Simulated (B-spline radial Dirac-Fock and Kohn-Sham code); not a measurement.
## EELS cross sections of the Bh P1 edge

System: neutral bohrium, [Rn] 5f14 6d5 7s2 (predicted ground configuration). Level of theory: the first Born approximation with generalised oscillator strengths from a Dirac-Hartree-Slater potential (longitudinal and transverse terms; continuum final states only, so no white lines or fine structure); a radial finite-basis atomic code. The edge is taken at 103.3 eV (orbital energy of the model).

Input file task.json (cfg lists n, l and occupation; rrms is the nuclear radius in fm):

```json
{"items": [{
  "Z": 107,
  "q": 0,
  "cfg": [[1, 0, 2], [2, 0, 2], [2, 1, 6], [3, 0, 2], [3, 1, 6], [3, 2, 10], [4, 0, 2], [4, 1, 6], [4, 2, 10], [4, 3, 14], [5, 0, 2], [5, 1, 6], [5, 2, 10], [5, 3, 14], [6, 0, 2], [6, 1, 6], [6, 2, 5], [7, 0, 2]],
  "A": 270,
  "rrms": 5.9733,
  "do": "eels",
  "beams": [[60, 5], [60, 20], [60, 50], [80, 5], [80, 50], [80, 100], [100, 5], [100, 20], [120, 5], [120, 100], [200, 5], [200, 10], [300, 5], [300, 20]]
}]}
```

Run with: `python xray2_run.py task.json out`

Generalised oscillator strength df/dE of the whole subshell in 10⁻³ per eV, against momentum transfer:

| q (1/a₀) | 6 eV above | 50 eV above | 65 eV above | 300 eV above |
| --- | --- | --- | --- | --- |
| 0.0400 | 3.07 | 1.13 | 0.903 | 0.183 |
| 0.0695 | 3.10 | 1.14 | 0.908 | 0.183 |
| 0.121 | 3.18 | 1.16 | 0.921 | 0.183 |
| 0.210 | 3.43 | 1.22 | 0.963 | 0.184 |
| 0.365 | 4.18 | 1.42 | 1.09 | 0.188 |
| 0.634 | 6.29 | 2.09 | 1.55 | 0.201 |
| 1.10 | 11.1 | 4.53 | 3.32 | 0.245 |
| 1.91 | 13.8 | 11.1 | 9.46 | 0.475 |
| 3.33 | 2.36 | 6.21 | 8.39 | 2.57 |
| 5.78 | 0.0249 | 0.173 | 0.369 | 3.16 |
| 10.0 | 0.00541 | 0.0148 | 0.0178 | 0.0234 |
| 17.5 | 5.18e-05 | 7.58e-05 | 8.49e-05 | 0.000395 |
| 30.3 | 7.34e-07 | 8.04e-06 | 9.56e-06 | 3.61e-05 |

As q goes to zero the values tend to the optical oscillator strength. At 300 eV above the edge the largest value on this grid is at q = 5.78 per a₀; a free electron at rest would take up the loss of 403 eV at q = 5.44 per a₀, where the Bethe ridge forms once the loss is well above the edge energy.

Values without a named source are computed, but for edge energies of neutral atoms, which are taken from tables.
